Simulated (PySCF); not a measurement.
Question: What does the PBE0-D3(BJ)/def2-SVP structure of `C=C[SiH2][SeH]` look like in three dimensions?

Answer: 
```xyz
10
C2H6SeSi angstrom
C     -1.0528   -1.1197   -0.0193
C     -0.8212    0.1957   -0.0822
Si     0.8743    0.9739    0.0334
Se     2.5344   -0.5983    0.0196
H     -2.0648   -1.5334   -0.0885
H     -0.2332   -1.8371    0.1068
H     -1.6777    0.8725   -0.2106
H      1.0644    1.9457   -1.0855
H      1.0635    1.6961    1.3272
H      2.2499   -0.9932   -1.3697
```

Orientation and origin are arbitrary. Atoms count from 1 in this order. Of the pairs four or more bonds apart, Se4···H6 is among the closest relative to their van der Waals radii: 3.03 Å, 98 % of the sum of Bondi's values. Se4 (selenium bonded to Si and H) is bent (angle 92.9°). Si3 (SiH2 silicon) is distorted tetrahedral (angles from 104.2° to 111.8°).

Bonds between heavy atoms (Å): C1=C2 1.337, C2–Si3 1.869, Si3–Se4 2.286.

Computed, not measured: PBE0-D3(BJ)/def2-SVP geometry optimisation, gas phase (PySCF).

No PBE0-D3(BJ)/def2-SVP frequencies stand behind this structure, so it isn't proved a minimum. One conformer, not necessarily the lowest (C1–C2–Si3–Se4 7°, C2–Si3–Se4–H 67°).

Timing: the PBE0-D3(BJ)/def2-SVP geometry optimisation behind this (10 atoms in its input) took 26 s of wall time on one thread (processor not recorded).
